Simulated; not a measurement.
One start relaxed at several levels (unnamed code in def2-TZVP; PBE unrestricted, r2SCAN unrestricted, B3LYP (VWN5) unrestricted, PBE0 unrestricted): TiCl3(OH), multiplicity 1.

```xyz
6

Ti     0.2629    -0.0670    -0.0050
Cl     1.8655     1.0652    -0.6830
Cl     0.9165    -0.9170     1.8352
Cl     0.2907    -1.7869    -1.3192
O     -1.2481     0.6454     0.0647
H     -2.0874     1.0604     0.1073
```
Charge 0, spin multiplicity 1.

The start has about Cs symmetry, which a relaxation tends to keep; saddle points are then followed down their imaginary modes, and whether a run stops on one can hang on numerical noise. Bonds are judged by distance (1.2 times the sum of covalent radii, 1.32 for bridging hydrogen, 1.5 where pieces are held stiffly; atoms across a flat four-ring of two O, N, S or halogen bridges, and doubly bridged s-block atoms, are not joined).

```
level                     first stationary point  lowering from it (kcal/mol)          final structure  point group  Cl–Ti bonds (Å)  O–Ti bonds (Å)  O–H bonds (Å)  lowest mode (cm⁻¹)  rough cost (core-s, shared machine)
------------  ----------------------------------  ---------------------------  -----------------------  -----------  ---------------  --------------  -------------  ------------------  -----------------------------------
PBE                                      minimum                          0.0  same bonds, tetrahedral           Cs   2.197 to 2.198           1.774          0.970                  93                                  300
r2SCAN                                   minimum                          0.0  same bonds, tetrahedral           Cs   2.188 to 2.189           1.762          0.962                  92                                  700
B3LYP (VWN5)  saddle of order 2, 145i, 144i cm⁻¹                          0.1  same bonds, tetrahedral           Cs   2.197 to 2.198           1.759          0.961                  77                                 1000
PBE0          saddle of order 2, 146i, 145i cm⁻¹                          0.1  same bonds, tetrahedral           Cs              ___             ___            ___                  80                                 1000
```

Question: Estimate the withheld PBE0 entries.

Answer: 
- PBE0, Cl–Ti bonds (Å): 2.180 to 2.181
- PBE0, O–Ti bonds (Å): 1.746
- PBE0, O–H bonds (Å): 0.958

No other multiplicity that converged ends lower. At the end point <S²> = 0.00.
